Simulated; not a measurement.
Cf+, 97 electrons, occupied as [Rn] 5f10 7s1. Method: scalar-relativistic Kohn-Sham, LDA (Slater exchange, Perdew-Wang correlation), spin-unpolarised, spherical densities, finite nucleus; Fermi nuclear charge, rms radius 5.84 fm (estimated from 0.836 A^(1/3) + 0.57 fm); computed with a radial shooting solver on a logarithmic mesh with Libxc functionals.

Normalised radial functions P(r) = r R(r), r in bohr:

r              6s       6p
0.002146   0.1222   0.0092
0.002498   0.1294   0.0116
0.002931   0.1360   0.0148
0.00344    0.1411   0.0189
0.004037   0.1440   0.0239
0.004737   0.1440   0.0303
0.005559   0.1399   0.0381
0.006472   0.1315   0.0472
0.007595   0.1169   0.0586
0.008913   0.0953   0.0720
0.01046    0.0661   0.0874
0.01227    0.0291   0.1046
0.0144    -0.0150   0.1229
0.0169    -0.0643   0.1411
0.01968   -0.1126   0.1564
0.02309   -0.1599   0.1680
0.0271    -0.1962   0.1714
0.0318    -0.2128   0.1625
0.03732   -0.2009   0.1372
0.04379   -0.1540   0.0927
0.05098   -0.0760   0.0325
0.05983    0.0341  -0.0455
0.07021    0.1540  -0.1280
0.08239    0.2540  -0.1979
0.09669    0.2982  -0.2335
0.1135     0.2569  -0.2144
0.1321     0.1305  -0.1364
0.155     -0.0695   0.0002
0.1819    -0.2755   0.1594
0.2135    -0.4016   0.2870
0.2505    -0.3738   0.3249
0.294     -0.1721   0.2378
0.3422     0.1272   0.0485
0.4016     0.4340  -0.2026
0.4713     0.5890  -0.4098
0.5531     0.4962  -0.4776
0.649      0.1629  -0.3576
0.7616    -0.2995  -0.0738
0.8938    -0.7315   0.2883
1.041     -0.9931   0.6075
1.221     -1.0604   0.8357
1.433     -0.9426   0.9161
1.682     -0.7188   0.8595
1.973     -0.4751   0.7097
2.316     -0.2720   0.5211
2.696     -0.1391   0.3486
3.164     -0.0584   0.2026
3.713     -0.0203   0.1030
4.357     -0.0057   0.0449
5.113     -0.0013   0.0164
6         -0.0002   0.0049
6.985     0.0000   0.0012
8.197     0.0000   0.0002
9.619     0.0000   0.0000
11.29     0.0000   0.0000

6s: eigenvalue -63.104 eV, 5 radial nodes at r = 0.0137, 0.0571, 0.147, 0.322, 0.688 bohr, <r> = 1.30 bohr, 90 % of the charge inside 1.85 bohr. 6p: eigenvalue -31.094 eV, 4 radial nodes at r = 0.0547, 0.155, 0.353, 0.788 bohr, <r> = 1.66 bohr, 90 % of the charge inside 2.41 bohr.

Timing: the calculation behind this needed 0.18 s of wall time on one thread of Arm Neoverse V2. The host was shared with other jobs, which can slow a run.
